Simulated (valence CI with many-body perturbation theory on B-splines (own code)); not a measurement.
Energy levels of Ds³⁹⁺

Computed by valence CI with perturbative core correlation (CI+MBPT): three valence electrons over a frozen Dirac-Fock core [Xe] 4f14, a basis of 9 s, 9 p, 10 d, 8 f, 5 g, 3 h, 1 i functions for each j, with the one-electron correlation potential Σ1 (screened to all orders), the two-electron term Σ2, the three-electron term Σ3, Breit, model QED; selected single and double excitations, second order for the rest (own B-spline code, finite nucleus).

The last digits are not significant, and no measured levels were compared; by estimate large intervals hold to a few tenths of a per cent, small ones and those within an open d or f shell to about a per cent. Only levels of the ground parity were solved; by the run's estimate the other parity begins above the list, which can be wrong where configurations are misplaced.

Levels 1 to 19 of 19, with energies above the lowest level, (5d3/2^3) J=3/2. "Leading %" is the weight of the configuration and term that name the level; weights of strongly mixed levels are sums over their largest components and can fall short. In the jj column 3d3/2^4 stands for four electrons in 3d with j = 3/2. Lifetimes count E1, E2, E3, M1 and M2 decay at the calculated energies, and are blank where another channel may lead or the interval is too uncertain; long ones can be off by a factor of two.

| No. | Configuration | Term | J | E (eV) | Leading % | Second component | Lifetime | g | Leading jj |
| --- | --- | --- | --- | --- | --- | --- | --- | --- | --- |
| 1 | 5d³ | ²D | 3/2 | 0.00 | 42 | 40 % 5d³ ⁴F |  | 0.753 | 5d3/2^3 (99 %) |
| 2 | 5d³ | ⁴F | 5/2 | 33.56 | 79 | 18 % 5d³ ²D | 2.30 μs | 1.063 | 5d3/2^2 5d5/2 (100 %) |
| 3 | 5d³ | ⁴P | 3/2 | 35.19 | 38 | 34 % 5d³ ⁴F | 2.96 μs | 1.162 | 5d3/2^2 5d5/2 (100 %) |
| 4 | 5d³ | ²H | 9/2 | 36.93 | 49 | 40 % 5d³ ²G | 9250 s | 1.030 | 5d3/2^2 5d5/2 (100 %) |
| 5 | 5d³ | ⁴P | 1/2 | 36.95 | 56 | 44 % 5d³ ²P | 7.80 μs | 1.787 | 5d3/2^2 5d5/2 (100 %) |
| 6 | 5d³ | ²G | 7/2 | 36.99 | 50 | 27 % 5d³ ⁴F | 708 μs | 1.036 | 5d3/2^2 5d5/2 (99 %) |
| 7 | 5d³ | ²D | 5/2 | 44.34 | 50 | 25 % 5d³ ⁴P | 29.8 μs | 1.212 | 5d3/2^2 5d5/2 (99 %) |
| 8 | 5d³ | ⁴F | 7/2 | 69.90 | 72 | 26 % 5d³ ²G | 1.34 μs | 1.141 | 5d3/2 5d5/2^2 (100 %) |
| 9 | 5d³ | ⁴F | 9/2 | 71.64 | 48 | 40 % 5d³ ²H | 2.27 μs | 1.134 | 5d3/2 5d5/2^2 (99 %) |
| 10 | 5d³ | ⁴P | 3/2 | 72.81 | 40 | 36 % 5d³ ²D | 1.22 μs | 1.104 | 5d3/2 5d5/2^2 (100 %) |
| 11 | 5d³ | ²P | 1/2 | 73.74 | 56 | 44 % 5d³ ⁴P | 1.80 μs | 1.542 | 5d3/2 5d5/2^2 (100 %) |
| 12 | 5d³ | ⁴P | 5/2 | 73.85 | 48 | 30 % 5d³ ²D | 2.11 μs | 1.335 | 5d3/2 5d5/2^2 (99 %) |
| 13 | 5d³ | ²H | 11/2 | 74.61 | 100 |  | 5.89 μs | 1.087 | 5d3/2 5d5/2^2 (100 %) |
| 14 | 5d³ | ²F | 7/2 | 77.05 | 75 | 23 % 5d³ ²G | 4.62 μs | 1.081 | 5d3/2 5d5/2^2 (99 %) |
| 15 | 5d³ | ²D | 5/2 | 77.07 | 44 | 44 % 5d³ ²F | 3.66 μs | 1.078 | 5d3/2 5d5/2^2 (99 %) |
| 16 | 5d³ | ²D | 3/2 | 83.34 | 84 | 12 % 5d³ ²P | 2.64 μs | 0.856 | 5d3/2 5d5/2^2 (99 %) |
| 17 | 5d³ | ²G | 9/2 | 107.96 | 47 | 42 % 5d³ ⁴F | 1.18 μs | 1.178 | 5d5/2^3 (99 %) |
| 18 | 5d³ | ²P | 3/2 | 111.79 | 45 | 37 % 5d³ ²D | 1.14 μs | 1.170 | 5d5/2^3 (99 %) |
| 19 | 5d³ | ²D | 5/2 | 114.96 | 58 | 21 % 5d³ ²F | 1.01 μs | 1.179 | 5d5/2^3 (99 %) |

The ionisation energy to 5d² ³F2 of the next ion comes out as 1413.5 eV (NIST: 1412 ± 4 eV (theoretical)). All 19 levels together are meant to be complete up to 119.56 eV.

Timing: the run behind this needed 79 s (wall time) on one thread of Arm Neoverse V1. The host was shared with other jobs.
